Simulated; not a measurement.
N, 7 electrons, occupied as [He] 2s2 2p3 (the NIST ground configuration).

Calculated with a radial shooting solver on a logarithmic mesh with Libxc functionals: Dirac Kohn-Sham, PBEsol, spin-unpolarised, spherical densities, point nucleus; open shells fill j = l - 1/2 first.

Energy parts (eV):
part                     energy
total                 -1476.011
kinetic                1472.447
electron-nucleus      -3478.971
Hartree                 703.113
exchange-correlation   -172.601

Orbitals (lengths in bohr, moments of r in powers of bohr; r(90%) holds 90 % of the orbital's charge):
orbital  occ.  eigenvalue (eV)     <r>  r(90%)
1s1/2       2        -383.0645  0.2302   0.413
2s1/2       2         -18.4507   1.323    2.13
2p1/2       2          -7.0441   1.483    2.59
2p3/2       1          -7.0251   1.484    2.59

The highest occupied level is 2p3/2 at -7.025 eV. For comparison, the ionisation energy in NIST's Atomic Spectra Database is 14.534 eV (measured). In exact Kohn-Sham theory the highest level is minus the ionisation energy, but local and semilocal functionals leave it too shallow, through self-interaction and a potential that decays too fast; potentials with the right tail come closer. The density falls to 0.001 e/bohr^3 at r = 3.47 bohr. Summed over all electrons, <r^2> = 13.13 bohr^2, which gives a Langevin (diamagnetic) susceptibility term of -10.4 x 10^-6 cm^3/mol.

Beside tabulated values, note that spin-unpolarised runs miss the spin-polarisation part of the exchange energy of open shells.

The run behind this needed 0.09 s of wall time on one thread (processor not recorded).
